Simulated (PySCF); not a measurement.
**ReO3(CH3) at several levels of theory**

Computed with PySCF 2.14.0 (density fitting, no spin-orbit coupling) at the geometry relaxed with r2SCAN:

```xyz
8
ReO3(CH3) (singlet)
Re    0.0366   -0.0366    0.0366
O     0.9843    1.0250    0.9843
O    -1.0250   -0.9843    0.9843
O     0.9843   -0.9843   -1.0250
C    -1.1591    1.1591   -1.1591
H    -1.7932    0.5187   -1.7932
H    -1.7932    1.7932   -0.5187
H    -0.5187    1.7932   -1.7932
```

| level | basis | state | HOMO (eV) | gap (eV) | charge on Re1 (e) | dipole about the centre of mass (D) | largest force component (eV/Å) |
| --- | --- | --- | --- | --- | --- | --- | --- |
| r2SCAN | Re def2-SVP with ECP60, O def2-SVP, C def2-SVP, H def2-SVP | singlet | -8.43 | 4.67 | 1.15 | 3.26 | 0.02 |
| CAM-B3LYP | the same | singlet | -11.07 | 9.19 | 1.11 | 3.32 | 0.66 |
| r2SCAN | Re def2-TZVP with ECP60, O def2-TZVP, C def2-TZVP, H def2-TZVP | singlet | -8.39 | 4.66 | 1.46 | 3.23 | 0.21 |
| r2SCAN | Re x2c-SVPall, O x2c-SVPall, C x2c-SVPall, H x2c-SVPall | singlet | -8.56 | 4.45 | 0.91 | 3.23 | 0.52 |

Charges are Mulliken's, which hang on the basis. The relaxation used the grid (50, 194), these runs (75, 302) or, all-electron (x2c bases, spin-free X2C Hamiltonian), (99, 590).

Problem. A further run in the first row's basis gives HOMO (eV) -7.81, gap (eV) 4.25, charge on Re1 (e) 0.96, dipole about the centre of mass (D) 3.08, largest force component (eV/Å) 0.77. Which level was it?
A. M06-L
B. HF
C. BLYP

Solution. C. The others give HOMO -8.38 eV (M06-L); -13.32 eV (HF).

In the first row's basis the gap widens with exact exchange: 4.3 to 4.7 eV for BLYP, M06-L, r2SCAN (none); 9.2 to 13.7 eV for CAM-B3LYP, Hartree–Fock (rising or full at long range).

No frequency check is given that shows the relaxed geometry to be a minimum.

Cost: 7 timed runs behind this (inputs of 8 atoms) took 2 to 43 s of wall time each (median 8.7 s), on 2 threads of Intel Xeon 6975P-C (Granite Rapids). The hosts were shared with other jobs, which can slow a run.
